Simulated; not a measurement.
Reactions of CH7NOSi (`CO[SiH2]N`).

Program: an electronic-structure code. Geometries: PBE0-D4/def2-TZVP. ΔE: electronic, gas phase. CCSD(T)/CBS adds triple-zeta CCSD(T) − MP2 to the extrapolated MP2 energy (def2 sets, frozen cores). Small cases extrapolate CCSD(T) itself. DFT in def2-TZVPP. No spin–orbit coupling; open shells (•) take unrestricted orbitals. Spin–orbit coupling would lower the free atoms: a little for C, Cl, O, Si. One conformer a species, not always the lowest.

```csv
reaction,ωB97M-V (eV),PBE0-D4 (eV),CCSD/CBS(def2) (eV),r2SCAN-D4 (eV)
`CO[SiH2]N` + `BO` → `BO[SiH2]N` + CH₃OH,0.08,0.07,0.05,0.08
`CO[SiH2]N` → C• + 7 H• + N• + O• + Si•,41.06,40.61,40.40,40.77
`CO[SiH2]N` + `C[SiH3]` → `CO[SiH2]C[SiH3]` + NH₃,0.59,0.55,0.59,0.59
`CO[SiH2]N` + `O[SiH](O)F` → `CO[SiH2]O[SiH](O)F` + NH₃,-0.67,-0.65,-0.71,-0.69
`CO[SiH2]N` + CH₃SH → `CO[SiH2]SC` + NH₃,-0.04,-0.12,-0.03,-0.09
`CO[SiH2]N` → `[CH3]`• + `N[SiH2][O]`•,4.26,4.14,4.18,3.91
`CO[SiH2]N` + `[OH]`• → `CO[SiH2][NH]`• + H₂O,-0.20,-0.22,-0.22,-0.29
`CO[SiH2]N` → H• + `CO[SiH2][NH]`•,5.17,5.02,5.19,4.96
`CO[SiH2]N` → `CON` + `[SiH2]`,6.21,6.25,6.37,6.44
`CO[SiH2]N` + Cl• → `CO[SiH]N`• + HCl,-0.27,-0.44,-0.23,-0.50
```

(1) Give the CCSD(T)/CBS values in the same order. (An estimate is asked.)

Largest T1 diagnostic: 0.018, for `N[SiH2][O]`•.

Extrapolated directly: `CO[SiH2]N` → C• + 7 H• + N• + O• + Si•; `CO[SiH2]N` → `[CH3]`• + `N[SiH2][O]`•; `CO[SiH2]N` → `CON` + `[SiH2]`.

## Answers

(1) Computed: 0.06, 40.98, 0.57, -0.71, -0.07, 4.32, -0.25, 5.24, 6.38, -0.30 eV.

Wall times of runs on species here (2 to 15 atoms): PBE0-D4/def2-TZVPP single point (20 runs), 0.2 to 12 s each on 2 to 4 threads, plus one NVIDIA H100 GPU for 3 of the runs; PBE0-D4/def2-TZVP vibrational analysis (17 runs), 0.8 s to 4 min each on 2 to 4 threads, plus one NVIDIA H100 GPU for one of the runs. They ran on various AMD EPYC, Arm Neoverse and Intel Xeon processors (where recorded). Some hosts and some GPUs were shared, and the program was a development build.
